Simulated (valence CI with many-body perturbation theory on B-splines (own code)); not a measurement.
**E1 transitions of Lr LXXIII**

Calculated by configuration interaction combined with many-body perturbation theory (CI+MBPT): three valence electrons over a frozen Dirac-Fock core [Ar] 3d10, a basis of 11 s, 11 p, 9 d, 7 f, 5 g, 2 h, 1 i functions for each j, with the one-electron correlation potential Σ1 (screened to all orders), the two-electron term Σ2, the three-electron term Σ3, Breit, model QED; selected single and double excitations, second order for the rest (own B-spline code, finite nucleus).

No measured spectrum was set against this ion. As an estimate, large intervals hold to a few tenths of a per cent, small ones and those within an open d or f shell to about a per cent.

Lines 201 to 250 of 280 in falling wavelength, among levels below 15803 × 10³ cm⁻¹, chosen from the strongest by gf and those to the six lowest levels. Wavelengths and rates use the calculated energies. Electric multipoles are in the length gauge, E1 and E2 with the static RPA response of the core. Weak lines are less certain than strong ones. Lines between different terms over intervals too small for the method are left out, as are lines whose strength nearly cancels. Where a level lies close to another of its J and parity, the split of strength between their lines is uncertain. The highest levels of a list are the least certain.

Levels are named by their leading jj configuration (3d3/2^4 stands for four electrons in 3d with j = 3/2), which in mixed levels can hold well under half, so a name can repeat and another be missing. Letters in brackets count levels of one name in rising energy.

| λ vac (nm) | Upper | Lower | A (s⁻¹) | S (a.u.) with core polarisation | S without |
| --- | --- | --- | --- | --- | --- |
| 1.446 | (4s 4d3/2^2) J=1/2 | (4s 4p1/2 4d3/2) J=3/2 [b] | 1.76e+13 | 5.27e-02 | 5.52e-02 |
| 1.445 | (4s 4p3/2 4d3/2) J=3/2 [b] | (4s 4p1/2 4p3/2) J=3/2 [b] | 8.78e+12 | 5.23e-02 | 5.48e-02 |
| 1.444 | (4p1/2 4p3/2 4d3/2) J=3/2 [b] | (4p1/2^2 4p3/2) J=3/2 | 1.85e+13 | 1.10e-01 | 1.15e-01 |
| 1.441 | (4p1/2 4p3/2 4d3/2) J=5/2 [b] | (4p1/2^2 4p3/2) J=3/2 | 1.14e+13 | 1.01e-01 | 1.06e-01 |
| 1.440 | (4s 4p1/2 4d3/2) J=1/2 | (4s 4p1/2^2) J=1/2 | 1.67e+13 | 4.93e-02 | 5.17e-02 |
| 1.440 | (4s 4d3/2^2) J=3/2 | (4s 4p1/2 4d3/2) J=5/2 | 1.03e+12 | 6.09e-03 | 6.39e-03 |
| 1.439 | (4p1/2 4p3/2 4d3/2) J=1/2 [b] | (4p1/2^2 4p3/2) J=3/2 | 1.44e+13 | 4.23e-02 | 4.44e-02 |
| 1.439 | (4s 4d3/2^2) J=1/2 | (4s 4p1/2 4d3/2) J=1/2 | 1.11e+13 | 3.27e-02 | 3.43e-02 |
| 1.437 | (4p1/2^2 4f5/2) J=5/2 | (4s 4p1/2 4p3/2) J=3/2 [a] | 1.88e+12 | 1.65e-02 | 1.73e-02 |
| 1.436 | (4s 4p3/2 4d3/2) J=3/2 [a] | (4s 4p1/2 4p3/2) J=3/2 [a] | 1.09e+13 | 6.39e-02 | 6.70e-02 |
| 1.436 | (4s^2 4d3/2) J=3/2 | (4s^2 4p1/2) J=1/2 | 1.83e+13 | 1.07e-01 | 1.12e-01 |
| 1.435 | (4s 4p3/2 4d3/2) J=1/2 [a] | (4s 4p1/2 4p3/2) J=3/2 [a] | 1.16e+13 | 3.38e-02 | 3.54e-02 |
| 1.435 | (4s 4p3/2 4d3/2) J=1/2 [b] | (4s 4p1/2 4p3/2) J=1/2 | 1.38e+13 | 4.02e-02 | 4.21e-02 |
| 1.434 | (4s 4p3/2 4d3/2) J=5/2 [b] | (4s 4p1/2 4p3/2) J=3/2 [b] | 9.89e+12 | 8.64e-02 | 9.06e-02 |
| 1.433 | (4s 4p1/2 4d3/2) J=3/2 [b] | (4s 4p1/2^2) J=1/2 | 2.05e+13 | 1.19e-01 | 1.25e-01 |
| 1.433 | (4s 4p3/2 4d3/2) J=5/2 [a] | (4s 4p1/2 4p3/2) J=3/2 [a] | 3.89e+12 | 3.39e-02 | 3.55e-02 |
| 1.430 | (4s 4p3/2 4d3/2) J=1/2 [b] | (4s 4p1/2 4p3/2) J=3/2 [b] | 9.65e+11 | 2.79e-03 | 2.92e-03 |
| 1.422 | (4s 4d3/2^2) J=5/2 | (4s 4p1/2 4d3/2) J=5/2 | 1.29e+13 | 1.10e-01 | 1.15e-01 |
| 1.418 | (4s 4p1/2 4f7/2) J=5/2 | (4s^2 4p3/2) J=3/2 | 2.70e+08 | 2.28e-06 | 2.37e-06 |
| 1.417 | (4s 4d3/2^2) J=3/2 | (4s 4p1/2 4d3/2) J=3/2 [a] | 1.29e+13 | 7.27e-02 | 7.62e-02 |
| 1.416 | (4s 4p3/2 4d3/2) J=3/2 [b] | (4s 4p1/2 4p3/2) J=5/2 | 4.34e+10 | 2.43e-04 | 2.56e-04 |
| 1.405 | (4s 4p3/2 4d3/2) J=5/2 [b] | (4s 4p1/2 4p3/2) J=5/2 | 5.40e+11 | 4.44e-03 | 4.64e-03 |
| 1.400 | (4s 4d3/2^2) J=5/2 | (4s 4p1/2 4d3/2) J=3/2 [a] | 5.47e+11 | 4.44e-03 | 4.66e-03 |
| 1.395 | (4p1/2^2 4f7/2) J=7/2 | (4s 4p1/2 4p3/2) J=5/2 | 4.35e+09 | 4.66e-05 | 4.87e-05 |
| 1.393 | (4s 4p3/2 4d3/2) J=3/2 [b] | (4s 4p1/2 4p3/2) J=3/2 [a] | 1.54e+11 | 8.23e-04 | 8.63e-04 |
| 1.382 | (4s 4p3/2 4d3/2) J=5/2 [b] | (4s 4p1/2 4p3/2) J=3/2 [a] | 3.84e+09 | 3.01e-05 | 3.19e-05 |
| 1.379 | (4s 4p3/2 4d3/2) J=1/2 [b] | (4s 4p1/2 4p3/2) J=3/2 [a] | 6.60e+08 | 1.71e-06 | 1.77e-06 |
| 1.311 | (4s 4p3/2 4d5/2) J=5/2 [a] | (4s 4p1/2 4p3/2) J=3/2 [b] | 5.46e+10 | 3.64e-04 | 3.81e-04 |
| 1.297 | (4s 4p3/2 4d5/2) J=3/2 [a] | (4s 4p1/2 4p3/2) J=3/2 [b] | 1.36e+11 | 5.84e-04 | 6.13e-04 |
| 1.286 | (4s 4p3/2 4d5/2) J=5/2 [a] | (4s 4p1/2 4p3/2) J=5/2 | 1.21e+11 | 7.61e-04 | 7.96e-04 |
| 1.276 | (4s 4p3/2 4d5/2) J=7/2 [a] | (4s 4p1/2 4p3/2) J=5/2 | 3.03e+11 | 2.48e-03 | 2.60e-03 |
| 1.274 | (4s 4p3/2 4d5/2) J=1/2 | (4s 4p1/2 4p3/2) J=3/2 [b] | 2.23e+11 | 4.55e-04 | 4.76e-04 |
| 1.273 | (4s 4p3/2 4d5/2) J=3/2 [a] | (4s 4p1/2 4p3/2) J=5/2 | 2.84e+09 | 1.16e-05 | 1.22e-05 |
| 1.270 | (4s 4p1/2 4d5/2) J=3/2 | (4s 4p1/2^2) J=1/2 | 5.54e+11 | 2.24e-03 | 2.35e-03 |
| 1.268 | (4s 4p3/2 4d5/2) J=5/2 [a] | (4s 4p1/2 4p3/2) J=3/2 [a] | 7.07e+08 | 4.26e-06 | 4.46e-06 |
| 1.266 | (4s 4p3/2 4d5/2) J=3/2 [b] | (4s 4p1/2 4p3/2) J=3/2 [b] | 2.45e+08 | 9.80e-07 | 1.04e-06 |
| 1.260 | (4s 4p3/2 4d5/2) J=7/2 [b] | (4s 4p1/2 4p3/2) J=5/2 | 4.46e+10 | 3.52e-04 | 3.68e-04 |
| 1.259 | (4s 4p3/2 4d5/2) J=5/2 [b] | (4s 4p1/2 4p3/2) J=3/2 [b] | 9.41e+10 | 5.57e-04 | 5.82e-04 |
| 1.255 | (4s 4p3/2 4d5/2) J=3/2 [a] | (4s 4p1/2 4p3/2) J=3/2 [a] | 7.32e+10 | 2.85e-04 | 2.99e-04 |
| 1.243 | (4s 4p3/2 4d5/2) J=3/2 [b] | (4s 4p1/2 4p3/2) J=5/2 | 6.68e+10 | 2.53e-04 | 2.64e-04 |
| 1.237 | (4s 4p3/2 4d5/2) J=5/2 [b] | (4s 4p1/2 4p3/2) J=5/2 | 6.37e+10 | 3.57e-04 | 3.74e-04 |
| 1.233 | (4s 4p3/2 4d5/2) J=1/2 | (4s 4p1/2 4p3/2) J=3/2 [a] | 4.39e+09 | 8.11e-06 | 8.57e-06 |
| 1.225 | (4s 4p3/2 4d5/2) J=3/2 [b] | (4s 4p1/2 4p3/2) J=3/2 [a] | 1.06e+10 | 3.85e-05 | 4.03e-05 |
| 1.219 | (4s 4p3/2 4d5/2) J=5/2 [b] | (4s 4p1/2 4p3/2) J=3/2 [a] | 4.88e+10 | 2.62e-04 | 2.75e-04 |
| 1.032 | (4p1/2 4p3/2 4d3/2) J=5/2 [a] | (4s^2 4p3/2) J=3/2 | 2.59e+08 | 8.45e-07 | 8.93e-07 |
| 1.029 | (4p1/2 4p3/2 4d3/2) J=3/2 [a] | (4s^2 4p3/2) J=3/2 | 2.54e+08 | 5.47e-07 | 5.79e-07 |
| 1.028 | (4p1/2 4p3/2 4d3/2) J=1/2 [a] | (4s^2 4p3/2) J=3/2 | 2.09e+07 | 2.24e-08 | 2.38e-08 |
| 1.018 | (4p1/2^2 4d3/2) J=3/2 | (4s^2 4p1/2) J=1/2 | 5.02e+09 | 1.04e-05 | 1.11e-05 |
| 1.006 | (4p1/2 4p3/2 4d3/2) J=3/2 [b] | (4s^2 4p3/2) J=3/2 | 5.98e+09 | 1.20e-05 | 1.28e-05 |
| 1.005 | (4p1/2 4p3/2 4d3/2) J=5/2 [b] | (4s^2 4p3/2) J=3/2 | 8.65e+09 | 2.60e-05 | 2.76e-05 |

The calculation behind this needed 1.9 min of wall time on one thread of Arm Neoverse V1. The host was shared, so the time is rough.
